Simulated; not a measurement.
Calculated with an electronic-structure code (gas phase, PBE0-D4/def2-TZVP geometries, no zero-point term in ΔE). CBS: MP2 limit from def2 TZ/QZ plus the TZ coupled-cluster correction, frozen cores. This one scheme is used for every species. For Ga, Se outer-core shells are correlated without core-valence functions, which leaves a few kJ/mol of doubt a bond. Scalar relativity is left out up to krypton. One conformer a species, not always the lowest.

Reaction (ligand exchange at a Ga–Cl bond): `[F][GaH][Cl]` + `C[SeH]` → `C[Se][GaH][F]` + HCl

| species | CCSD(T)/CBS(def2) energy (Eh) |
| --- | --- |
| `[F][GaH][Cl]` | -2484.20089 |
| `C[SeH]` | -2441.15625 |
| `C[Se][GaH][F]` | -4464.97288 |
| HCl | -460.38127 |

Work out ΔE.

ΔE = (-4464.97288) + (-460.38127) − (-2484.20089) − (-2441.15625) = 0.00299 Eh = +0.08 eV.

What do rigid-rotor, harmonic-oscillator terms from PBE0-D4/def2-TZVP frequencies (298.15 K, 1 bar) make of the CCSD(T)/CBS value? (Estimate.)

Computed: ΔZPE = -0.02 eV, ΔH = +0.10 eV, ΔS = -17 J/(mol·K), ΔG = +0.15 eV.

Largest T1 diagnostic among the species: 0.013.

Leaving LDA and LC-ωPBE aside and taking each functional with its dispersion term where it has one, the values, not all of them listed here, spread over 0.13 eV, from PBE-D4 to B97M-V. LDA lies −0.07 eV from PBE without D4. From PBE to PBE0 (25 % exact exchange), in def2-TZVPP and without D4, ΔE moves by +0.04 eV. The D4 term adds −0.06 eV with B3LYP and −0.03 eV with PBE0; it sums over pairs of atoms, weighted by their polarisabilities, and B3LYP, whose exchange is more repulsive, gets the larger term.

B3LYP here is the variant with VWN-RPA as its local correlation; programs differ in this.

Wall-clock times of runs on species here (2 to 8 atoms): PBE-D4/def2-TZVPP single point (4 runs), 0.25 to 2.5 s each on 2 to 4 threads; LC-wPBE/def2-TZVPP single point, 2.9 s on 4 threads; PBE0-D4/def2-TZVP relaxation (4 runs), 0.65 s to 2 min each on 2 to 4 threads; PBE0-D4/def2-TZVP vibrational analysis (4 runs), 1.5 s to 2.2 min each on 2 to 4 threads. The processor wasn't recorded. The program was a development build.
